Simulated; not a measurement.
Cl4Te, singlet, geometry from GFN2-xTB (all electrons, no relativity); B3LYP/STO-3G run with an electronic-structure code.

A correct input:

The program was given this input:
Input:
```yaml
crystal:
  periodic: [false, false, false]
  atoms:
    - {symbol: Te, position_ang: [-0.00534842, 0.01223355, 0.48327654]}
    - {symbol: Cl, position_ang: [1.16596908, -1.49075955, -0.82644836]}
    - {symbol: Cl, position_ang: [1.90421897, 1.50336856, 0.12041395]}
    - {symbol: Cl, position_ang: [-1.14657041, 1.44638856, -0.92639152]}
    - {symbol: Cl, position_ang: [-1.90725777, -1.49641785, 0.15416827]}
basis:
  gaussian:
    orbitals: STO-3G
hamiltonian:
  xc: b3lyp
```

It converges to -8369.98578 Eh.

Edit:
Input:
```diff
   gaussian:
-    orbitals: STO-3G
+    orbitals_basis: STO-3G
 hamiltonian:
```

Task: What happens when this is run?

Result: A key is misspelt. The program stops before any SCF cycle: `Error: YAML parse error: error: line 11 column 5: unknown field 'orbitals_basis', expected one of orbitals, fitting, final_grid, nuclear_model, ghost_atoms, point_charges, symmetry_tolerance_ang, pivot_positions_ang, initial_orbitals, maximum_overlap, occupati`.

Edit:
```diff
   xc: b3lyp
+magnetization: {spin_polarized: true, initial_magnetization: 2}
```

Task: What happens when this is run?

Result: 2 unpaired electrons were typed, another state of the same parity. The run ends without an error, but with the wrong result: -8369.85517 Eh against -8369.98578 Eh for the correct input (82.0 kcal/mol). Signs: <S^2> 2.01 in place of 0.00.

Edit:
Input:
```diff
 hamiltonian:
-  xc: b3lyp
+  xc: b3ylp
```

Task: What happens when this is run?

Result: The functional is misspelt as b3ylp. The program stops before any SCF cycle: `Error: YAML parse error: error: line 13 column 7: hamiltonian.xc: unknown variant 'b3ylp', expected one of 'lda', 'lda-pw', 'pw92', 'pbe', 'pbesol', 'rpbe', 'revpbe', 'blyp', 'pbe0', 'revpbe0', 'b3lyp', 'b3lyp5', 'hse06', 'wpbeh', 'hiss', 'lc_wpbe', 'cam_b3lyp`.

Edit:
```diff
 crystal:
-  periodic: [false, false, false]
+  periodic: [true, true, true]
   atoms:
```

Task: What happens when this is run?

Result: periodic was left true beside a Gaussian basis. The program stops before any SCF cycle: `Error: YAML parse error: error: line 2 column 3: crystal: missing field 'lattice' (a structure is typed as 'lattice' and 'atoms', a molecule's as 'atoms' in Å alone, or read from a run's directory, 'checkpoint')`.
